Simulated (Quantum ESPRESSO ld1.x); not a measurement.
Input file for ld1.x (Quantum ESPRESSO 7.5):

```
 &input
    zed=91.0,
    iswitch=1,
    rel=2,
    dft='REVPBE',
    config='[Rn]',
    rel_dist='energy',
    verbosity='high',
    lsmall=.true.,
    prefix='ld1',
    max_out_wfc=37,
    file_charge='ld1.rho',
 /
```

It prints (banner and zero overlaps left out):

```
     Program LD1 v.7.5 starts

     --------------------------- All-electron run ----------------------------

     dirac relativistic calculation

     atomic number is 91.00
     dft =REVPBE   lsd =0 sic =0 latt =0  beta=0.20 tr2=1.0E-14
     Exchange-correlation= REVPBE
                           (   1   4   4   4   0   0   0)
     mesh =2141 r(mesh) = 100.39782 a.u. xmin = -8.00 dx = 0.00800
     1 Ry =  13.60569312 eV, c = 137.03599908

     n l j   nl                  e(Ry)          e(Ha)          e(eV)
     Spin orbit split results
     1 0 0.5 1S 1( 2.00)   -8294.414667138   -4147.207333569-112851.2605959
     2 0 0.5 2S 1( 2.00)   -1545.867931225    -772.933965613 -21032.6046809
     2 1 0.5 2P 1( 2.00)   -1489.757197245    -744.878598623 -20269.1792535
     2 1 1.5 2P 1( 4.00)   -1223.155959322    -611.577979661 -16641.8846241
     3 0 0.5 3S 1( 2.00)    -391.780745870    -195.890372935  -5330.4485998
     3 1 0.5 3P 1( 2.00)    -366.393498843    -183.196749421  -4985.0375075
     3 1 1.5 3P 1( 4.00)    -305.142192818    -152.571096409  -4151.6710344
     4 0 0.5 4S 1( 2.00)    -102.126154096     -51.063077048  -1389.4971125
     4 1 0.5 4P 1( 2.00)     -90.746860809     -45.373430404  -1234.6739400
     4 1 1.5 4P 1( 4.00)     -74.866100511     -37.433050255  -1018.6051889
     3 2 1.5 3D 1( 4.00)    -264.982089328    -132.491044664  -3605.2649905
     3 2 2.5 3D 1( 6.00)    -252.492041151    -126.246020576  -3435.3292279
     5 0 0.5 5S 1( 2.00)     -25.625943424     -12.812971712   -348.6587222
     5 1 0.5 5P 1( 2.00)     -21.252435325     -10.626217663   -289.1541132
     5 1 1.5 5P 1( 4.00)     -17.537648643      -8.768824321   -238.6118655
     4 2 1.5 4D 1( 4.00)     -56.753903980     -28.376951990   -772.1762011
     4 2 2.5 4D 1( 6.00)     -53.825990369     -26.912995184   -732.3399070
     6 0 0.5 6S 1( 2.00)      -7.016845469      -3.508422735    -95.4690461
     5 2 1.5 5D 1( 4.00)     -11.130397796      -5.565198898   -151.4367767
     5 2 2.5 5D 1( 6.00)     -10.574433255      -5.287216628   -143.8724938
     4 3 2.5 4F 1( 6.00)     -30.054053620     -15.027026810   -408.9062307
     4 3 3.5 4F 1( 8.00)     -29.298925364     -14.649462682   -398.6321873
     6 1 0.5 6P 1( 2.00)      -5.672641758      -2.836320879    -77.1802230
     6 1 1.5 6P 1( 4.00)      -4.944435846      -2.472217923    -67.2724768
     Averaged results
     1 0     1S 1( 2.00)   -8294.414667138   -4147.207333569-112851.2605959
     2 0     2S 1( 2.00)   -1545.867931225    -772.933965613 -21032.6046809
     2 1     2P 1( 6.00)   -1312.023038630    -656.011519315 -17850.9828339
     3 0     3S 1( 2.00)    -391.780745870    -195.890372935  -5330.4485998
     3 1     3P 1( 6.00)    -325.559294826    -162.779647413  -4429.4598587
     4 0     4S 1( 2.00)    -102.126154096     -51.063077048  -1389.4971125
     4 1     4P 1( 6.00)     -80.159687277     -40.079843638  -1090.6281059
     3 2     3D 1(10.00)    -257.488060422    -128.744030211  -3503.3035329
     5 0     5S 1( 2.00)     -25.625943424     -12.812971712   -348.6587222
     5 1     5P 1( 6.00)     -18.775910870      -9.387955435   -255.4592814
     4 2     4D 1(10.00)     -54.997155813     -27.498577907   -748.2744246
     6 0     6S 1( 2.00)      -7.016845469      -3.508422735    -95.4690461
     5 2     5D 1(10.00)     -10.796819071      -5.398409536   -146.8982070
     4 3     4F 1(14.00)     -29.622551759     -14.811275880   -403.0353488
     6 1     6P 1( 6.00)      -5.187171150      -2.593585575    -70.5750588

     final scf error:  4.8E-15 reached in  31 iterations

     Etot =  -54596.822035 Ry,  -27298.411017 Ha, -742827.606096 eV

     Ekin =   66616.272993 Ry,   33308.136496 Ha,  906360.567339 eV
     Encl = -140330.817417 Ry,  -70165.408709 Ha,-1909298.037480 eV
     Eh   =   20053.268904 Ry,   10026.634452 Ha,  272838.622823 eV
     Exc  =    -935.546514 Ry,    -467.773257 Ha,  -12728.758778 eV

     normalization and overlap integrals

     s(1S/1S) =  1.000000  <r> =   0.0139  <r2> =    0.0003  r(max) =   0.0083
     LC norm =  0.87554028 + SC norm =  0.12445972 =  1.00000000
     s(2S/2S) =  1.000000  <r> =   0.0574  <r2> =    0.0040  r(max) =   0.0491
     LC norm =  0.97074660 + SC norm =  0.02925340 =  1.00000000
     s(2P/2P) =  1.000000  <r> =   0.0466  <r2> =    0.0028  r(max) =   0.0359
     LC norm =  0.97064629 + SC norm =  0.02935371 =  1.00000000
     s(2P/2P) =  1.000000  <r> =   0.0567  <r2> =    0.0039  r(max) =   0.0442
     LC norm =  0.97508368 + SC norm =  0.02491632 =  1.00000000
     s(3S/3S) =  1.000000  <r> =   0.1495  <r2> =    0.0257  r(max) =   0.1388
     LC norm =  0.98997888 + SC norm =  0.01002112 =  1.00000000
     s(3P/3P) =  1.000000  <r> =   0.1406  <r2> =    0.0232  r(max) =   0.1291
     LC norm =  0.99003370 + SC norm =  0.00996630 =  1.00000000
     s(3P/3P) =  1.000000  <r> =   0.1588  <r2> =    0.0293  r(max) =   0.1468
     LC norm =  0.99133604 + SC norm =  0.00866396 =  1.00000000
     s(4S/4S) =  1.000000  <r> =   0.3255  <r2> =    0.1198  r(max) =   0.3089
     LC norm =  0.99638311 + SC norm =  0.00361689 =  1.00000000
     s(4P/4P) =  1.000000  <r> =   0.3242  <r2> =    0.1197  r(max) =   0.3064
     LC norm =  0.99648682 + SC norm =  0.00351318 =  1.00000000
     s(4P/4P) =  1.000000  <r> =   0.3605  <r2> =    0.1476  r(max) =   0.3400
     LC norm =  0.99698766 + SC norm =  0.00301234 =  1.00000000
     s(3D/3D) =  1.000000  <r> =   0.1370  <r2> =    0.0220  r(max) =   0.1136
     LC norm =  0.99144507 + SC norm =  0.00855493 =  1.00000000
     s(3D/3D) =  1.000000  <r> =   0.1424  <r2> =    0.0237  r(max) =   0.1173
     LC norm =  0.99177313 + SC norm =  0.00822687 =  1.00000000
     s(5S/5S) =  1.000000  <r> =   0.6816  <r2> =    0.5192  r(max) =   0.6448
     LC norm =  0.99885246 + SC norm =  0.00114754 =  1.00000000
     s(5P/5P) =  1.000000  <r> =   0.7101  <r2> =    0.5660  r(max) =   0.6657
     LC norm =  0.99894540 + SC norm =  0.00105460 =  1.00000000
     s(5P/5P) =  1.000000  <r> =   0.7878  <r2> =    0.6962  r(max) =   0.7387
     LC norm =  0.99911178 + SC norm =  0.00088822 =  1.00000000
     s(4D/4D) =  1.000000  <r> =   0.3578  <r2> =    0.1476  r(max) =   0.3293
     LC norm =  0.99719694 + SC norm =  0.00280306 =  1.00000000
     s(4D/4D) =  1.000000  <r> =   0.3687  <r2> =    0.1565  r(max) =   0.3373
     LC norm =  0.99731916 + SC norm =  0.00268084 =  1.00000000
     s(6S/6S) =  1.000000  <r> =   1.4544  <r2> =    2.3511  r(max) =   1.3568
     LC norm =  0.99969557 + SC norm =  0.00030443 =  1.00000000
     s(5D/5D) =  1.000000  <r> =   0.8830  <r2> =    0.8841  r(max) =   0.8002
     LC norm =  0.99929567 + SC norm =  0.00070433 =  1.00000000
     s(5D/5D) =  1.000000  <r> =   0.9100  <r2> =    0.9388  r(max) =   0.8262
     LC norm =  0.99933142 + SC norm =  0.00066858 =  1.00000000
     s(4F/4F) =  1.000000  <r> =   0.3595  <r2> =    0.1517  r(max) =   0.2897
     LC norm =  0.99766177 + SC norm =  0.00233823 =  1.00000000
     s(4F/4F) =  1.000000  <r> =   0.3650  <r2> =    0.1562  r(max) =   0.2920
     LC norm =  0.99771176 + SC norm =  0.00228824 =  1.00000000
     s(6P/6P) =  1.000000  <r> =   1.5906  <r2> =    2.8187  r(max) =   1.4698
     LC norm =  0.99974468 + SC norm =  0.00025532 =  1.00000000
     s(6P/6P) =  1.000000  <r> =   1.7622  <r2> =    3.4552  r(max) =   1.6309
     LC norm =  0.99978785 + SC norm =  0.00021215 =  1.00000000

     LC charge = 85.27329341 + SC charge =  0.72670659 = 86.00000000

     ------------------------ End of All-electron run ------------------------
```

Run on one thread of a shared host, so times are rough (Intel(R) Xeon(R) Processor @ 2.60GHz): 0.91 s of CPU time, 0.96 s wall, 31 iterations on 2141 mesh points.
